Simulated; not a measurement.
Reactions of `O[SiH2]C#C[SiH2]O`.

Gas-phase electronic energies from the program, PBE0-D4/def2-TZVP geometries. CCSD(T)/CBS adds triple-zeta CCSD(T) − MP2 to the extrapolated MP2 energy (def2 sets, frozen cores). This one scheme is used for every species. DFT in def2-TZVPP. For Ge outer-core shells are correlated without core-valence functions, which leaves a few kJ/mol of doubt a bond. Scalar relativity is left out up to krypton. One conformer a species, not always the lowest.

| reaction | CCSD(T)/CBS(def2) (kJ/mol) |
| --- | --- |
| `O[SiH2]C#C[SiH2]O` + `S[SiH2]Cl` → `O[SiH2]S[SiH2]Cl` + `C#C[SiH2]O` | -36 |
| `O[SiH2]C#C[SiH2]O` + `[SiH3][SiH2]S` → `O[SiH2]S[SiH2][SiH3]` + `C#C[SiH2]O` | ? |
| `O[SiH2]C#C[SiH2]O` + `[NH2][AlH2]` → `O[SiH2][NH][AlH2]` + `C#C[SiH2]O` | -31 |
| `O[SiH2]C#C[SiH2]O` + `CSC` → `CSC[SiH2]O` + `C#C[SiH2]O` | 37 |
| `O[SiH2]C#C[SiH2]O` + `[OH][GeH3]` → `O[SiH2]C#[C][GeH2][OH]` + `O[SiH3]` | ? |
| `O[SiH2]C#C[SiH2]O` + `N[C](O)(F)[GeH3]` → `NC(O)(F)[SiH2]O` + `O[SiH2]C#[C][GeH3]` | 6 |
| `O[SiH2]C#C[SiH2]O` + `CC=O` → `O=CC[SiH2]O` + `C#C[SiH2]O` | 30 |
| `O[SiH2]C#C[SiH2]O` + `[OH][GeH3]` → `O[SiH2][O][GeH3]` + `C#C[SiH2]O` | -88 |
| `O[SiH2]C#C[SiH2]O` + `OCF` → `O[SiH2]OCF` + `C#C[SiH2]O` | ? |
| `O[SiH2]C#C[SiH2]O` + `[NH2][GeH2][OH]` → `O[SiH2][NH][GeH2][OH]` + `C#C[SiH2]O` | -47 |

Fill in the missing values. (An estimate is asked.)

The program gave: `O[SiH2]C#C[SiH2]O` + `[SiH3][SiH2]S` → `O[SiH2]S[SiH2][SiH3]` + `C#C[SiH2]O`: -34.2 kJ/mol; `O[SiH2]C#C[SiH2]O` + `[OH][GeH3]` → `O[SiH2]C#[C][GeH2][OH]` + `O[SiH3]`: +19.1 kJ/mol; `O[SiH2]C#C[SiH2]O` + `OCF` → `O[SiH2]OCF` + `C#C[SiH2]O`: -62.8 kJ/mol.

Largest T1 diagnostic: 0.014, for `CC=O`.

Wall times of runs on species here (6 to 13 atoms): PBE0-D4/def2-TZVPP single point (23 runs), 0.4 to 8 s each on 2 to 4 threads, plus one NVIDIA H100 GPU for 2 of the runs; PBE0-D4/def2-TZVP vibrational analysis (15 runs), 11 s to 4.1 min each on 2 to 4 threads. They ran on various AMD EPYC, Arm Neoverse and Intel Xeon processors (where recorded). Some hosts and some GPUs were shared with other jobs. The program was a development build.
